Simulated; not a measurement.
Input (PBE0/def2-SVP):

Input:
```yaml
crystal:
  periodic: [false, false, false]
  atoms:
    - {symbol: Ge, position_ang: [0.12479530, -0.15344757, 0.38922737]}
    - {symbol: F, position_ang: [-1.03543107, 1.26251534, 0.24928679]}
    - {symbol: F, position_ang: [1.34647377, 0.50266349, -0.81396818]}
    - {symbol: F, position_ang: [-0.75475931, -1.21958748, -0.81923815]}
basis:
  gaussian:
    orbitals: def2-SVP
hamiltonian:
  xc: {name: PBE0}
total_charge: -1
```

End of the output:

```
WARN dft: RAYON_NUM_THREADS=1 ignored (pool sized by the plan → 1); use --threads N
Functional definition: PBE0
integrals: 0.02 GiB planned
697 factors; integrals over basis functions are off by at most 4.2e-4 eV
mean field: 0.25 GiB planned
mean field evaluation 1: about -64644.6832 eV, gradient 1.7e1 eV
mean field evaluation 2: about -64644.6653 eV, gradient 1.9e1 eV
mean field evaluation 4: about -64645.0881 eV, gradient 7.9e-1 eV
mean field evaluation 8: about -64645.1144 eV, gradient 8.8e-3 eV
mean field evaluation 16: about -64645.1144 eV, gradient 1.1e-5 eV
mean field -64645.11435576 eV, -2375.6641345418 hartree, gradient 1.1e-5 eV, S^2 0.000000; 0 other end points of the search recorded, 0 dependent functions left out
reference -64645.11437556 eV, -2375.6641352697 hartree; 30, 30 occupied and 44, 44 virtual orbitals, 697 factors
Total energy: -64645.11437556 eV, -2375.6641352697 hartree
```
